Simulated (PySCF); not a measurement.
**Radial density of Fm⁸³⁺ (fermium, charge +83)**

UHF, [Ne] 3s2 3p5, 2P determinant. Calculation: PySCF 2.14, in an uncontracted even-tempered set (16 s from 31 bohr⁻², ratio 2.5; 10 p from 40 bohr⁻², ratio 2.5; 4 d from 160 bohr⁻², ratio 2.7; 4 f from 240 bohr⁻², ratio 2.7); the non-relativistic Hamiltonian (point nucleus).

```csv
r (bohr),4πr²ρ (e/bohr),4πr²(ρα − ρβ)
0.000238,0.4922,0.0000
0.000401,1.348,0.0000
0.000675,3.610,0.0001
0.00113,9.317,0.0002
0.00191,22.58,0.0014
0.00321,49.28,0.0091
0.00540,90.35,0.0565
0.00908,125.5,0.3065
0.0153,123.2,1.2704
0.0257,126.6,3.1542
0.0432,162.6,2.3401
0.0727,82.50,0.5603
0.122,68.90,9.1458
0.206,20.12,2.6662
0.346,0.2310,0.0259
```

A non-relativistic calculation at this Z misses sizeable relativistic shifts. Spin-orbit coupling, absent here, splits the open shell strongly.
